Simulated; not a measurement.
Results of a calculation; reference values are marked as such.
Neutral iron, 26 electrons, occupied as [Ne] 3s2 3p4 3d6 4s2 4p2 (not the ground configuration). Code: a radial shooting solver on a logarithmic mesh with Libxc functionals. Model: Dirac Kohn-Sham, exchange-only LDA, spin-unpolarised, spherical densities, finite nucleus; open shells are shared between the two j in proportion to 2j + 1; Fermi nuclear charge, rms radius 3.7377 fm.

Normalised radial functions P(r) = r R(r) (large component), r in bohr:

| r | 3p3/2 | 3d3/2 |
|---|---|---|
| 0.00495 | 0.0048 | 0.0000 |
| 0.007999 | 0.0119 | 0.0001 |
| 0.01282 | 0.0286 | 0.0004 |
| 0.02056 | 0.0663 | 0.0013 |
| 0.03296 | 0.1447 | 0.0049 |
| 0.05285 | 0.2869 | 0.0170 |
| 0.0854 | 0.4897 | 0.0555 |
| 0.1369 | 0.6265 | 0.1570 |
| 0.2195 | 0.4218 | 0.3746 |
| 0.3519 | -0.3022 | 0.7077 |
| 0.5642 | -1.0698 | 0.9840 |
| 0.9045 | -1.0569 | 0.9341 |
| 1.462 | -0.4438 | 0.5629 |
| 2.343 | -0.0711 | 0.1989 |
| 3.757 | -0.0029 | 0.0334 |
| 6.023 | 0.0000 | 0.0018 |
| 9.656 | 0.0000 | 0.0000 |
| 15.61 | 0.0000 | 0.0000 |
| 25.02 | 0.0000 | 0.0000 |
| 40.11 | 0.0000 | 0.0000 |

3p3/2: eigenvalue -75.051 eV, 1 radial node at r = 0.298 bohr, <r> = 0.836 bohr, 90 % of the charge inside 1.28 bohr. 3d3/2: eigenvalue -21.700 eV, 0 radial nodes, <r> = 0.951 bohr, 90 % of the charge inside 1.59 bohr.

Cost: the calculation behind this needed 0.12 s of wall time on one thread (processor not recorded).
